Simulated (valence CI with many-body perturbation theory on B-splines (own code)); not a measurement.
## Level structure of Ds XCVIII

Computed by relativistic CI+MBPT: three valence electrons over a frozen Dirac-Fock core [Ne], a basis of 11 s, 11 p, 9 d, 7 f, 5 g, 2 h, 1 i functions for each j, with the one-electron correlation potential Σ1 (screened to all orders), the two-electron term Σ2, the three-electron term Σ3, Breit, model QED; selected single and double excitations, second order for the rest (own B-spline code, finite nucleus).

No measured spectrum was set against this ion. As an estimate, large intervals hold to a few tenths of a per cent, small ones and those within an open d or f shell to about a per cent.

Levels 1 to 45 of 70, with energies above the lowest level, (3s^2 3p1/2) J=1/2. "Leading %" is the weight of the configuration and term that name the level; weights of strongly mixed levels are sums over their largest components and can fall short. In the jj column 3d3/2^4 stands for four electrons in 3d with j = 3/2. Lifetimes count E1, E2, E3, M1 and M2 decay at the calculated energies, and are blank where another channel may lead or the interval is too uncertain; long ones can be off by a factor of two.

| No. | Configuration | Term | J | E (Ry) | Leading % | Lifetime | Second component | g | Leading jj |
| --- | --- | --- | --- | --- | --- | --- | --- | --- | --- |
| 1 | 3s²3p | ²P° | 1/2 | 0.00 | 100 |  |  | 0.615 | 3s^2 3p1/2 (100 %) |
| 2 | 3s3p² | ⁴P | 1/2 | 23.72 | 46 | 9.55 ps | 33 % 3s3p² ²S | 1.980 | 3s 3p1/2^2 (100 %) |
| 3 | 3s²3p | ²P° | 3/2 | 200.75 | 99 | 5.92 ps |  | 1.300 | 3s^2 3p3/2 (99 %) |
| 4 | 3s3p² | ⁴P | 3/2 | 220.27 | 84 | 859 fs | 12 % 3s3p² ²D | 1.563 | 3s 3p1/2 3p3/2 (98 %) |
| 5 | 3s3p² | ²D | 5/2 | 222.60 | 65 | 18.1 ps | 34 % 3s3p² ⁴P | 1.297 | 3s 3p1/2 3p3/2 (100 %) |
| 6 | 3s²3d | ²D | 3/2 | 224.28 | 34 | 57.3 fs | 33 % 3s3p² ²D | 0.961 | 3s 3p1/2 3p3/2 (66 %) |
| 7 | 3s3p² | ²P | 1/2 | 226.32 | 67 | 6.28 fs | 33 % 3s3p² ⁴P | 1.298 | 3s 3p1/2 3p3/2 (100 %) |
| 8 | 3s²3d | ²D | 3/2 | 230.32 | 64 | 4.31 fs | 23 % 3s3p² ²D | 0.838 | 3s^2 3d3/2 (64 %) |
| 9 | 3s3p3d | ⁴F° | 3/2 | 245.63 | 66 | 5.44 ps | 18 % 3s3p3d ²D° | 0.576 | 3s 3p1/2 3d3/2 (93 %) |
| 10 | 3s3p3d | ²F° | 5/2 | 248.17 | 38 | 10.2 ps | 36 % 3s3p3d ⁴F° | 0.980 | 3s 3p1/2 3d3/2 (100 %) |
| 11 | 3p³ | ²P° | 3/2 | 248.50 | 31 | 105 fs | 18 % 3p³ ²D° | 1.165 | 3p1/2^2 3p3/2 (63 %) |
| 12 | 3s3p3d | ⁴D° | 1/2 | 251.95 | 52 | 8.20 fs | 42 % 3s3p3d ²P° | 0.413 | 3s 3p1/2 3d3/2 (100 %) |
| 13 | 3s3p3d | ²P° | 3/2 | 253.85 | 21 | 4.35 fs | 20 % 3s3p3d ⁴D° | 1.240 | 3s 3p1/2 3d3/2 (70 %) |
| 14 | 3s²3d | ²D | 5/2 | 265.41 | 99 | 354 fs |  | 1.170 | 3s^2 3d5/2 (99 %) |
| 15 | 3p²3d | ²D | 3/2 | 274.13 | 44 | 2.36 ps | 32 % 3p²3d ⁴F | 0.764 | 3p1/2^2 3d3/2 (99 %) |
| 16 | 3s3p3d | ⁴P° | 5/2 | 285.37 | 38 | 363 fs | 32 % 3s3p3d ⁴D° | 1.334 | 3s 3p1/2 3d5/2 (100 %) |
| 17 | 3s3p3d | ²F° | 7/2 | 287.36 | 42 | 406 fs | 35 % 3s3p3d ⁴F° | 1.205 | 3s 3p1/2 3d5/2 (100 %) |
| 18 | 3s3p3d | ²F° | 5/2 | 288.69 | 49 | 372 fs | 25 % 3s3p3d ²D° | 1.014 | 3s 3p1/2 3d5/2 (100 %) |
| 19 | 3s3p3d | ²P° | 3/2 | 288.98 | 40 | 195 fs | 30 % 3s3p3d ²D° | 1.113 | 3s 3p1/2 3d5/2 (99 %) |
| 20 | 3p²3d | ²D | 5/2 | 313.48 | 37 | 363 fs | 18 % 3p²3d ⁴D | 1.170 | 3p1/2^2 3d5/2 (99 %) |
| 21 | 3s3p² | ⁴P | 5/2 | 422.41 | 65 | 25.8 fs | 34 % 3s3p² ²D | 1.426 | 3s 3p3/2^2 (100 %) |
| 22 | 3s3p² | ²S | 1/2 | 427.09 | 67 | 8.54 fs | 21 % 3s3p² ⁴P | 1.939 | 3s 3p3/2^2 (100 %) |
| 23 | 3s3p² | ²P | 3/2 | 427.94 | 57 | 4.22 fs | 32 % 3s3p² ²D | 1.171 | 3s 3p3/2^2 (100 %) |
| 24 | 3p³ | ²D° | 5/2 | 446.55 | 43 | 22.6 fs | 23 % 3s3p3d ⁴D° | 1.188 | 3s 3p3/2 3d3/2 (57 %) |
| 25 | 3p³ | ⁴S° | 3/2 | 447.95 | 34 | 9.64 fs | 28 % 3p³ ²D° | 1.401 | 3p1/2 3p3/2^2 (61 %) |
| 26 | 3s3p3d | ⁴P° | 1/2 | 449.20 | 78 | 10.4 fs | 10 % 3s3p3d ⁴D° | 2.107 | 3s 3p3/2 3d3/2 (92 %) |
| 27 | 3s3p3d | ⁴D° | 3/2 | 449.50 | 32 | 5.07 fs | 17 % 3s3p3d ⁴P° | 1.218 | 3s 3p3/2 3d3/2 (71 %) |
| 28 | 3s3p3d | ²F° | 7/2 | 450.04 | 49 | 11.2 fs | 42 % 3s3p3d ⁴F° | 1.174 | 3s 3p3/2 3d3/2 (100 %) |
| 29 | 3p³ | ²P° | 1/2 | 450.28 | 63 | 8.01 fs | 19 % 3s3p3d ²P° | 0.611 | 3p1/2 3p3/2^2 (63 %) |
| 30 | 3p³ | ²D° | 5/2 | 450.74 | 34 | 5.38 fs | 24 % 3s3p3d ⁴F° | 1.097 | 3s 3p3/2 3d3/2 (65 %) |
| 31 | 3s3p3d | ²D° | 3/2 | 454.06 | 53 | 3.68 fs | 16 % 3s3p3d ⁴P° | 1.011 | 3s 3p3/2 3d3/2 (90 %) |
| 32 | 3s3p3d | ²F° | 5/2 | 455.32 | 47 | 3.03 fs | 22 % 3p³ ²D° | 1.001 | 3s 3p3/2 3d3/2 (78 %) |
| 33 | 3s3p3d | ²P° | 1/2 | 456.51 | 48 | 2.87 fs | 29 % 3p³ ²P° | 0.609 | 3s 3p3/2 3d3/2 (71 %) |
| 34 | 3p²3d | ²F | 5/2 | 470.98 | 43 | 18.4 fs | 32 % 3p²3d ⁴F | 0.940 | 3p1/2 3p3/2 3d3/2 (86 %) |
| 35 | 3p²3d | ⁴F | 3/2 | 472.19 | 40 | 10.5 fs | 25 % 3p²3d ⁴D | 0.849 | 3p1/2 3p3/2 3d3/2 (96 %) |
| 36 | 3p²3d | ⁴D | 1/2 | 472.66 | 80 | 8.34 fs | 16 % 3p²3d ²P | 0.159 | 3p1/2 3p3/2 3d3/2 (100 %) |
| 37 | 3p²3d | ²G | 7/2 | 473.22 | 58 | 9.08 fs | 25 % 3p²3d ²F | 0.980 | 3p1/2 3p3/2 3d3/2 (99 %) |
| 38 | 3s3d² | ⁴F | 3/2 | 475.48 | 38 | 5.78 fs | 16 % 3s3d² ²D | 0.804 | 3s 3d3/2^2 (57 %) |
| 39 | 3p²3d | ⁴F | 5/2 | 475.94 | 25 | 6.53 fs | 24 % 3p²3d ²D | 1.070 | 3p1/2 3p3/2 3d3/2 (72 %) |
| 40 | 3p²3d | ²P | 1/2 | 476.47 | 25 | 8.77 fs | 25 % 3p²3d ⁴P | 1.715 | 3p1/2 3p3/2 3d3/2 (71 %) |
| 41 | 3s3d² | ⁴F | 3/2 | 478.55 | 31 | 3.74 fs | 26 % 3p²3d ²D | 0.868 | 3p1/2 3p3/2 3d3/2 (60 %) |
| 42 | 3s3d² | ⁴F | 5/2 | 480.28 | 22 | 3.14 fs | 17 % 3p²3d ²F | 1.045 | 3s 3d3/2^2 (58 %) |
| 43 | 3s3d² | ⁴P | 1/2 | 482.43 | 35 | 3.23 fs | 26 % 3s3d² ²S | 1.952 | 3s 3d3/2^2 (71 %) |
| 44 | 3s3p3d | ⁴F° | 9/2 | 483.69 | 100 | 10.2 ps |  | 1.300 | 3s 3p3/2 3d5/2 (100 %) |
| 45 | 3s3p3d | ²D° | 5/2 | 486.37 | 44 | 43.1 fs | 39 % 3s3p3d ⁴P° | 1.325 | 3s 3p3/2 3d5/2 (100 %) |

The ionisation energy to 3s² ¹S0 of the next ion comes out as 18634 eV (NIST: 18600 ± 400 eV (theoretical)). All 70 levels together are meant to be complete up to 534.42 Ry.

The calculation behind this took 83 s on one thread of Arm Neoverse V2. The host was shared with other jobs, which can slow a run.
